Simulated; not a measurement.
Br II, configuration [Ar] 3d9 4s2 4p4 5s1 (not the ground configuration).

Calculated with a radial shooting solver on a logarithmic mesh with Libxc functionals: scalar-relativistic Kohn-Sham, r2SCAN, spin-polarised, spherical densities, finite nucleus; open shells are filled with parallel spins first; meta-GGA in the generalised Kohn-Sham scheme; Fermi nuclear charge, rms radius 4.1629 fm.

Energy parts (Ry):
part                        energy
total                  -5206.84220
kinetic                 5320.01962
electron-nucleus      -12486.62673
Hartree                 2142.16338
exchange-correlation    -182.39847

Orbitals (lengths in bohr, moments of r in powers of bohr; <r^-3> diverges for s and p1/2; r(90%) holds 90 % of the orbital's charge):
1s up: occ. 1; eigenvalue (Ry) -983.9025; r(90%) 0.0765
1s down: occ. 1; eigenvalue (Ry) -983.8820; r(90%) 0.0765
2s up: occ. 1; eigenvalue (Ry) -131.0467; r(90%) 0.293
2s down: occ. 1; eigenvalue (Ry) -130.9351; r(90%) 0.293
2p up: occ. 3; eigenvalue (Ry) -115.7240; <r^-3> 1356; r(90%) 0.270
2p down: occ. 3; eigenvalue (Ry) -115.6291; <r^-3> 1357; r(90%) 0.270
3s up: occ. 1; eigenvalue (Ry) -20.29660; r(90%) 0.809
3s down: occ. 1; eigenvalue (Ry) -20.12608; r(90%) 0.811
3p up: occ. 3; eigenvalue (Ry) -15.38702; <r^-3> 202.5; r(90%) 0.846
3p down: occ. 3; eigenvalue (Ry) -15.21092; <r^-3> 201.1; r(90%) 0.847
3d up: occ. 5; eigenvalue (Ry) -7.32034; <r^-3> 24.43; r(90%) 0.930
3d down: occ. 4; eigenvalue (Ry) -7.12818; <r^-3> 24.33; r(90%) 0.932
4s up: occ. 1; eigenvalue (Ry) -2.96547; r(90%) 2.26
4s down: occ. 1; eigenvalue (Ry) -2.74514; r(90%) 2.29
4p up: occ. 3; eigenvalue (Ry) -1.86500; <r^-3> 20.95; r(90%) 2.65
4p down: occ. 1; eigenvalue (Ry) -1.65967; <r^-3> 20.31; r(90%) 2.69
5s up: occ. 1; eigenvalue (Ry) -0.59552; r(90%) 6.06

The highest occupied level is 5s up at -8.102 eV. The spin density at the nucleus is 6.171 e/bohr^3 (1s -0.437, 2s -1.880, 3s 2.182, 4s 0.761, 5s 5.546). Spin moment in Bohr magnetons: 4.

Timing: the run behind this took 0.26 s (wall time) on one thread (processor not recorded).
